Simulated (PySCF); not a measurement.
Job file and geometry (Å, from GFN2-xTB) of an NMR shielding run on SMILES F[C@@H]1C=C(OC(F)(F)F)OC1, C₅H₄F₄O₂, GIAO PBE0/pcSseg-1 NMR shielding, non-relativistic, gas phase (PySCF 2.14.0, density-fitted response routines); density fitting, a coarse starting grid and PySCF grid level 2 are the driver's defaults:

```
{"job": {"kind": "nmr", "xc": "PBE0", "basis": "pcSseg-1"}, "charge": 0, "multiplicity": 1}
F      2.828855     0.770413     0.503227
C      1.942681     0.223856    -0.411405
C      0.745478     1.101057    -0.609589
C     -0.308884     0.451371    -0.124989
O     -1.597384     0.911689    -0.083405
C     -2.548210     0.081059     0.353882
F     -3.711397     0.715750     0.281938
F     -2.662268    -1.032494    -0.375102
F     -2.387553    -0.304822     1.620074
O     -0.081314    -0.792929     0.340506
C      1.310471    -1.056972     0.166143
H      2.537825     0.056801    -1.315415
H      0.773060     2.092976    -1.003634
H      1.411254    -1.912598    -0.504267
H      1.742972    -1.297167     1.140124
```

Task: What does the program print?

Result: 
```
coarse grid: 14432 points
cycle   1  E = -741.5554452939  dE =  2.295e+00  |g| = 1.207e+00  |ddm| = 3.599e+00
cycle   2  E = -741.3214939278  dE =  2.340e-01  |g| = 1.749e+00  |ddm| = 1.530e+00
cycle   3  E = -741.8006821949  dE = -4.792e-01  |g| = 1.061e-01  |ddm| = 9.628e-01
cycle   4  E = -741.8017611496  dE = -1.079e-03  |g| = 7.539e-02  |ddm| = 1.272e-01
cycle   5  E = -741.8027811529  dE = -1.020e-03  |g| = 1.394e-02  |ddm| = 5.717e-02
cycle   6  E = -741.8028142199  dE = -3.307e-05  |g| = 6.596e-03  |ddm| = 1.495e-02
cycle   7  E = -741.8028234050  dE = -9.185e-06  |g| = 1.292e-03  |ddm| = 5.467e-03
final grid: 146360 points
cycle   8  E = -741.9151431307  dE = -4.964e-05  |g| = 1.392e-02  |ddm| = 2.877e-02
cycle   9  E = -741.9150937397  dE =  4.939e-05  |g| = 2.174e-02  |ddm| = 1.996e-02
cycle  10  E = -741.9151760252  dE = -8.229e-05  |g| = 1.944e-03  |ddm| = 1.328e-02
cycle  11  E = -741.9151768502  dE = -8.250e-07  |g| = 3.991e-04  |ddm| = 1.797e-03
cycle  12  E = -741.9151768786  dE = -2.846e-08  |g| = 1.297e-04  |ddm| = 3.481e-04
cycle  13  E = -741.9151768815  dE = -2.825e-09  |g| = 3.572e-05  |ddm| = 1.077e-04
cycle  14  E = -741.9151768817  dE = -2.117e-10  |g| = 9.675e-06  |ddm| = 3.129e-05
converged SCF energy = -741.9151768817

GIAO shielding tensors (ppm)
atom      isotropic    diamagn.    paramagn.     s11        s22        s33       span
  0 F      340.131     471.707    -131.576    287.686    348.905    383.801     96.115
  1 C       88.795     245.773    -156.977     54.367     80.981    131.038     76.670
  2 C      105.145     253.502    -148.357     40.837    123.258    151.338    110.501
  3 C       17.822     254.794    -236.972    -69.842     56.218     67.090    136.932
  4 O      165.109     398.082    -232.973    125.646    180.928    188.751     63.105
  5 C       58.032     235.292    -177.261     55.199     58.198     60.698      5.499
  6 F      245.116     465.145    -220.029    185.244    196.582    353.522    168.278
  7 F      238.186     473.163    -234.978    172.180    194.844    347.532    175.352
  8 F      235.628     473.007    -237.378    170.534    193.241    343.110    172.576
  9 O      195.616     402.312    -206.696    121.616    171.069    294.165    172.549
 10 C      108.100     243.339    -135.239     77.773     96.758    149.769     71.996
 11 H       25.462      28.718      -3.256     21.416     26.066     28.904      7.488
 12 H       26.787      31.184      -4.396     23.810     26.292     30.259      6.449
 13 H       26.986      28.556      -1.570     22.401     26.538     32.020      9.619
 14 H       26.852      28.129      -1.277     22.978     26.144     31.434      8.456
```

Task: Turn these shieldings into chemical shifts. Chemical shifts δ = σref − σ; ¹⁹F (σ = 170.95 ppm) against CFCl3; ¹³C (σ = 186.93 ppm), ¹H (σ = 31.72 ppm) against TMS; H2O for ¹⁷O (σ = 336.08 ppm), all at this level.

Result: Averaging equivalent atoms: F 6/7/8: -68.7; F 0: -169.2; C 3: 169.1; C 5: 128.9; C 1: 98.1; C 2: 81.8; C 10: 78.8; O 4: 171.0; O 9: 140.5; H 11: 6.26; H 12: 4.93; H 14: 4.86; H 13: 4.73 ppm. Unscaled 19F shifts against computed CFCl3 carry errors that often reach 10 to 50 ppm. Experimental scales use liquid or dissolved standards, which lie at an offset from isolated H2O (liquid H2O: subtract about 36 ppm).

Size and cost of the density-fitted run: 207 basis functions, 53 s wall time on 1 thread of an x86-64 server CPU, shared host.
